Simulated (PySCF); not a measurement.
Method: PBE0/pcSseg-1 with gauge-including orbitals, GFN2-xTB structure, in PySCF (isolated molecule, equivalent nuclei averaged, a single conformation, relativity neglected).

Chemical shifts δ = σref − σ; ¹H (31.72 ppm) and ¹³C (186.93 ppm) against TMS, all at this level. Shifts are as computed. Against solution values, carbons near 30 ppm lie about +3 ppm off and those near 130 ppm about +5 ppm. Of 1211 compounds with measured shifts, 218 miss one by over three times the rms of a fit or turn the order of signals round; such compounds aren't used in these exercises.

(1) Order these molecules by the shift of their most shielded carbon-bound hydrogen, lowest δ first.
A. N#Cc1pcpc(F)p1
B. Cc1cccc(C)c1
C. COC(=O)C1CC1
D. C1=CC1=CC1CCC1

(2) Order these molecules by the shift of their most deshielded carbon, lowest δ first.
A. C/C=C(\C)F
B. Cc1cccc(C)c1
C. N#Cc1pcpc(F)p1
D. CP1(=O)C=C1

(3) How many ¹³C and ¹H signals does each give (equivalence by symmetry and fast rotation, but not about amide C–N or C=N bonds)? `C1=CC1=CC1CCC1`, `CP1(=O)C=C1`, `COC(=O)C1CC1`, `Cc1cccc(C)c1`, `C/C=C(\C)F`, `N#Cc1pcpc(F)p1`

## Answers

(1) C (0.79 ppm, hydrogen on a three-membered-ring carbon), D (1.75 ppm, hydrogen on an sp3 CH2 in a ring), B (2.47 ppm, hydrogen on a methyl carbon on an aromatic ring), A (11.13 ppm, hydrogen on an aromatic CH).

(2) B (143.4 ppm, substituted aromatic carbon), A (166.7 ppm, fully substituted alkene carbon), D (178.3 ppm, alkene CH), C (253.3 ppm, aromatic carbon bearing fluorine).

(3) C1=CC1=CC1CCC1: 7 C, 8 H; CP1(=O)C=C1: 2 C, 2 H; COC(=O)C1CC1: 4 C, 4 H; Cc1cccc(C)c1: 5 C, 4 H; C/C=C(\C)F: 4 C, 3 H; N#Cc1pcpc(F)p1: 4 C, 1 H.

Timing: 6 timed runs behind this (PBE0/pcSseg-1 NMR shielding; inputs of 10 to 18 atoms) needed 8.3 to 60 s of wall time each (median 28 s), on one thread of various Arm Neoverse and Intel Xeon processors (where recorded). Some hosts were shared, so the times are rough.
